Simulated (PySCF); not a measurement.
NICS in isomers of [C6H7OS]-.

NICS = −σ at a ghost point: NICS(0) at the centroid of the ring atoms, NICS(1) 1 Å to either side along the normal of their mean plane, zz for the tensor component along that normal. Level: GIAO PBE0/pcSseg-1 (PySCF, non-relativistic, gas phase) on the GFN2-xTB geometries, one conformer each. Atom numbers follow the mapped SMILES.

Question: Order these rings by mean NICS(1)zz, lowest (most negative) first (ppm).
A. ring C3–C4–C5–C6–O8 in `[CH3:1][CH2:2][c:3]1[cH:4][cH:5][c:6]([S-:7])[o:8]1` (charge -1)
B. ring C2–C3–S4–C5–C7 in `[CH3:1][c:2]1[cH:3][s:4][c:5]([O-:6])[c:7]1[CH3:8]` (charge -1)
C. ring C3–C4–C5–C6–S8 in `[CH3:1][CH2:2][c:3]1[cH:4][cH:5][c:6]([O-:7])[s:8]1` (charge -1)

Answer: A (-18.4), B (-14.1), C (-12.3).

```csv
SMILES,ring,NICS(0),NICS(1),NICS(1)zz,HOMA,rms pucker (Å),ring atoms with four or more neighbours
CCc1ccc([S-])o1,5-membered ring with O; formal bonds all aromatic,-9.3,-8.0,-18.4,0.27,0.00,0
Cc1csc([O-])c1C,5-membered ring with S; formal bonds all aromatic,-10.3,-7.6,-14.1,0.22,0.00,0
CCc1ccc([O-])s1,5-membered ring with S; formal bonds all aromatic,-9.5,-6.6,-12.3,0.13,0.00,0
```

NICS(0) gives another order. The isotropic NICS(1) gives the same order. HOMA uses Krygowski's 1993 parameters. NICS(1) and NICS(1)zz are means over the two faces.

Time and hardware: 3 timed runs behind this (PBE0/pcSseg-1 NMR shielding; inputs of 15 atoms) took 24 to 30 s of wall time each, on one thread of Arm Neoverse V1 (where recorded). Some machines were shared, so the times are rough.
